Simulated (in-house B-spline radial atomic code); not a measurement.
A calculation on the mercury ion Hg²⁺: its settings, and results tabulated from the run. Computed with a radial B-spline atomic code at the basis-set limit: Dirac-Kohn-Sham HSE06, spherical fractional occupations, Fermi nucleus of rms radius 5.4648 fm.

Command:
```bash
python run_scf.py task.json out
```
Settings (nuclear radius in fm, mass in u):
```
Z                80
configuration    [Xe] 4f14 5d10
hamiltonian      dirac
method           hse06
spin_polarised   False
nucleus          fermi
rms_radius       5.4648
atomic_mass      201.97064
speed_of_light   137.035999084
```

Output (hartree, bohr):
```
 radial grid: 78 intervals, B-splines of order 8, outer radius 53.7037 bohr

 iter        energy (Eh)    residual
    1      -19654.050244    8.23e-01
    2      -19654.383236    1.77e-01
    3      -19655.023461    3.04e-02
    4      -19655.042351    8.33e-03
    5      -19655.042276    5.64e-03
    6      -19655.042849    1.98e-03
    7      -19655.042945    1.25e-04
    8      -19655.042946    8.01e-06
    9      -19655.042946    9.10e-07
   10      -19655.042946    6.49e-08

 total energy                    -19655.04295
 kinetic                           22655.3485
 electron-nucleus                 -49518.4143
 Hartree                            7579.9754
 exact exchange                      -89.9930
 exchange-correlation               -281.9595

 first-order corrections (not in the total)
   Gaunt                            25.3725
   retardation                      -2.6916
   frequency dependence             -0.4922
   self-energy                      19.0151
   Uehling                          -3.9137
   Wichmann-Kroll                    0.1740
   recoil                            0.0321

 orbital      occ     eigenvalue          <r>       <r^2>       <1/r>       <r^4>     <1/r^3>       r_max    small
 1s1/2      2.000     -3056.7934    0.0165925  0.00038097     97.5067 3.99831e-07           -     0.01022  9.25e-02
 2s1/2      2.000      -543.3628    0.0692477  0.00573935     24.0199 5.79045e-05           -     0.05935  2.13e-02
 2p1/2      2.000      -521.1771    0.0569455  0.00405667     23.9706 3.43618e-05           -     0.04364  2.13e-02
 2p3/2      4.000      -449.5798    0.0656072  0.00524163     19.4083 5.39227e-05     21448.4     0.05111  1.89e-02
 3s1/2      2.000      -130.1024     0.180025    0.037214     8.81902  0.00209736           -       0.167  7.12e-03
 3p1/2      2.000      -120.1015      0.17043   0.0339148     8.72874   0.0018272           -      0.1558  7.07e-03
 3p3/2      4.000      -104.1885     0.186261   0.0402899     7.54055  0.00254634     5019.58      0.1709  6.36e-03
 3d3/2      4.000       -87.6556     0.162161   0.0308741     7.43354  0.00168584      875.42      0.1331  6.24e-03
 3d5/2      6.000       -84.2541     0.166982   0.0326079     7.16449  0.00186202     722.637      0.1372  6.05e-03
 4s1/2      2.000       -29.4985     0.399105    0.179922     3.72998   0.0467457           -      0.3763  2.42e-03
 4p1/2      2.000       -25.1966     0.401235    0.183305     3.61993   0.0497655           -      0.3744  2.32e-03
 4p3/2      4.000       -21.3435     0.434877    0.214995     3.21406   0.0683379     1216.68      0.4051  2.06e-03
 4d3/2      4.000       -14.3047      0.44219    0.226038     3.01152   0.0809185     190.944      0.3977  1.86e-03
 4d5/2      6.000       -13.5837     0.453244    0.237272     2.91742   0.0890842     154.104      0.4072  1.79e-03
 5s1/2      2.000        -5.2171     0.906955    0.922834     1.51122     1.23701           -      0.8311  6.09e-04
 5p1/2      2.000        -3.7833     0.976425     1.07696      1.3866      1.7413           -      0.8761  5.26e-04
 5p3/2      4.000        -3.1087      1.07066     1.29578     1.23816     2.53764      205.62      0.9541  4.44e-04
 4f5/2      6.000        -4.5123     0.478594    0.276237     2.55403    0.153828     32.6675      0.3649  1.42e-03
 4f7/2      8.000        -4.3564     0.485255    0.284002     2.51751     0.16285     31.0122      0.3695  1.39e-03
 5d3/2      4.000        -1.1544      1.40603     2.30807     0.93261     9.33304     19.4493       1.138  2.61e-04
 5d5/2      6.000        -1.0827       1.4594     2.48973    0.895644     10.9164     15.1047       1.175  2.43e-04
```


For the Dirac Hamiltonian the kinetic term is c α·p + (β - 1)c².

The calculation behind this took 4 s on one thread (processor not recorded).
